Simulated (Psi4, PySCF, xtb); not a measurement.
Intermolecular potential of C2H4 ··· CHF3 (SMILES C=C and FC(F)F). Monomers: optimised at B3LYP-D3(BJ) (def2-TZVP), held rigid. Orientation: a higher rigid-body minimum at GFN2-xTB. The monomers approach along the line of their centres of mass (distance R); nothing else relaxes.

Geometry at R = 3.23 Å (first 6 atoms: monomer A):
```
11

C     -0.6614     0.0331    -0.0043
C      0.6615    -0.0331     0.0043
H     -1.1847     0.9813     0.0218
H     -1.2763    -0.8582    -0.0378
H      1.1847    -0.9813    -0.0218
H      1.2763     0.8582     0.0378
F      1.1151    -1.1177     3.0359
C     -0.1057    -0.8217     3.5028
F     -1.0055    -1.5660     2.8452
F     -0.3556     0.4701     3.2487
H     -0.1610    -1.0168     4.5739
```

Computed with: RHF/LANL2DZ = restricted Hartree-Fock/LANL2DZ, no counterpoise correction (PySCF); GFN1-xTB (xtb); SAPT0/jun-cc-pVDZ, frozen core (Psi4).

Interaction energies in kJ/mol:

```csv
R / Å,RHF/LANL2DZ,GFN1-xTB
2.60,52.69,7.98
2.86,22.49,-0.81
3.02,13.16,-2.36
3.23,6.37,-2.82
3.40,3.46,-2.70
3.65,1.34,-2.32
3.97,0.39,-1.80
4.21,0.21,-1.45
4.71,0.23,-0.88
5.45,0.32,-0.40
6.39,0.29,-0.15
7.73,0.18,-0.04
```

Question: Estimate the SAPT0/jun-cc-pVDZ values at these points.

Answer: 2.60: 38.29; 2.86: 14.26; 3.02: 7.27; 3.23: 2.53; 3.40: 0.70; 3.65: -0.40; 3.97: -0.65; 4.21: -0.54; 4.71: -0.21; 5.45: 0.06; 6.39: 0.14; 7.73: 0.12 (kJ/mol).
